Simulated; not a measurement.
Input (CCSD(T)/STO-3G):

Input:
```yaml
crystal:
  periodic: [false, false, false]
  atoms:
    - {symbol: F, position_ang: [0.66129131, 0.55969475, -0.91586189]}
    - {symbol: H, position_ang: [0.63578828, 0.50609220, -1.85111092]}
    - {symbol: O, position_ang: [-0.64788078, -0.54862392, 0.88881943]}
    - {symbol: H, position_ang: [-0.09629522, -1.12242228, 1.45431959]}
    - {symbol: H, position_ang: [-0.13496538, -0.11661944, 0.11449407]}
    - {symbol: H, position_ang: [-1.17310316, 0.08468821, 1.41449881]}
basis:
  gaussian:
    orbitals: STO-3G
total_charge: 1
magnetization: {spin_polarized: false}
correlation: {method: ccsd_t, electrons: outside_noble_gas}
```

End of the output:

```
integrals: 0.00 GiB planned
186 factors; integrals over basis functions are off by at most 8.1e-6 eV
mean field: 0.04 GiB planned
mean field evaluation 1: about -4731.5185 eV, gradient 2.3e1 eV
mean field evaluation 2: about -4731.5646 eV, gradient 2.3e1 eV
mean field evaluation 4: about -4733.5786 eV, gradient 6.0e-1 eV
mean field evaluation 8: about -4733.5784 eV, gradient 5.8e-6 eV
mean field evaluation 16: about -4733.5782 eV, gradient 2.3e-1 eV
mean field -4733.57842270 eV, -173.9557984996 hartree, gradient 1.6e-6 eV, S^2 0.000000; 0 other end points of the search recorded, 0 dependent functions left out
2 core orbitals not correlated
reference -4733.57842270 eV, -173.9557984996 hartree; 8, 8 occupied and 4, 4 virtual orbitals, 186 factors
second order -1.86644129 eV of doubles, -0.00000000 eV of singles
coupled cluster: 0.04 GiB planned
cycle   1  -2.24468216 eV  change   -3.8e-1 eV  update   4.5e-2
cycle   2  -2.42388710 eV  change   -1.8e-1 eV  update   1.6e-2
cycle   3  -2.43133409 eV  change   -7.4e-3 eV  update   2.8e-3
cycle   4  -2.43195063 eV  change   -6.2e-4 eV  update   1.1e-3
cycle   5  -2.43196723 eV  change   -1.7e-5 eV  update   3.2e-4
cycle   6  -2.43191374 eV  change    5.3e-5 eV  update   1.3e-4
cycle   7  -2.43186636 eV  change    4.7e-5 eV  update   3.7e-5
cycle   8  -2.43186590 eV  change    4.6e-7 eV  update   1.1e-5
perturbative correction -0.01917442 eV, -0.0007046469 hartree
Total energy: -4736.02946302 eV, -174.0458725700 hartree
```

It need not be the lowest isomer of its formula.
